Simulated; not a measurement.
Species: Lv100+. Configuration: [Ne] 3s2 3p4 (not the ground configuration).

Calculated with a radial shooting solver on a logarithmic mesh with Libxc functionals: scalar-relativistic Kohn-Sham, SCAN, spin-polarised, spherical densities, finite nucleus; open shells are filled with parallel spins first (spin-orbit coupling, left out, can overturn this in heavy ions); meta-GGA in the generalised Kohn-Sham scheme; Fermi nuclear charge, rms radius 6.12 fm (estimated from 0.836 A^(1/3) + 0.57 fm).

Energy parts (hartree):
| part | energy |
|---|---|
| total | -36301.5746 |
| kinetic | 54581.8233 |
| electron-nucleus | -92941.7784 |
| Hartree | 2382.2106 |
| exchange-correlation | -323.8301 |

Orbitals (lengths in bohr, moments of r in powers of bohr; r(90%) holds 90 % of the orbital's charge):
[
 {"orbital": "1s up", "occ.": "1", "eigenvalue (hartree)": "-8199.146", "r(90%)": "0.0176"},
 {"orbital": "1s down", "occ.": "1", "eigenvalue (hartree)": "-8198.602", "r(90%)": "0.0176"},
 {"orbital": "2s up", "occ.": "1", "eigenvalue (hartree)": "-2007.767", "r(90%)": "0.0606"},
 {"orbital": "2s down", "occ.": "1", "eigenvalue (hartree)": "-2007.369", "r(90%)": "0.0606"},
 {"orbital": "2p up", "occ.": "3", "eigenvalue (hartree)": "-1570.002", "r(90%)": "0.0646"},
 {"orbital": "2p down", "occ.": "3", "eigenvalue (hartree)": "-1569.451", "r(90%)": "0.0645"},
 {"orbital": "3s up", "occ.": "1", "eigenvalue (hartree)": "-784.6683", "r(90%)": "0.142"},
 {"orbital": "3s down", "occ.": "1", "eigenvalue (hartree)": "-782.8312", "r(90%)": "0.142"},
 {"orbital": "3p up", "occ.": "3", "eigenvalue (hartree)": "-661.3626", "r(90%)": "0.156"},
 {"orbital": "3p down", "occ.": "1", "eigenvalue (hartree)": "-659.5256", "r(90%)": "0.156"}
]

The highest occupied level is 3p down at -17946.6 eV. The spin density at the nucleus is -575 e/bohr^3 (1s -2171, 2s 2492, 3s -896). The density falls to 0.001 e/bohr^3 at r = 0.35 bohr. Spin moment in Bohr magnetons: 2. The electron density at the nucleus is 5.864e+07 e/bohr^3 (large components only).

The calculation behind this took 0.14 s (wall time) on one thread (processor not recorded).
